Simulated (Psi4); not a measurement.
Here is a job for Psi4.
```
memory 2 GB

molecule {
1 2
  B    -0.73130621    0.03665242   -0.00704812
  N     0.60086384   -0.03011476    0.00579095
  H    -1.51017053   -0.84599977   -0.16863775
  H    -1.42098447    0.99290666    0.14038813
  H     1.23321839    0.75151551   -0.16929741
  H     1.14842081   -0.87088115    0.19225095
}

set basis sto-3g
set reference uhf
set freeze_core true
set mp2_type conv
set scf_type pk
set puream true
set d_convergence 1e-8

energy('mp2')
print_variables()
```

Task: Predict the number of basis functions from MP2/STO-3G (Psi4 1.11).

Result: 14

Task: What is the computed MP2 correlation energy (MP2/STO-3G)?

Result: -0.0717 Eh

Task: What is the computed nuclear repulsion energy (MP2/STO-3G)?

Result: 32.7147 Eh

The correlation energy belongs to the state on which the SCF converged, which isn't shown to be the lowest. The nuclear repulsion energy depends on the geometry alone.
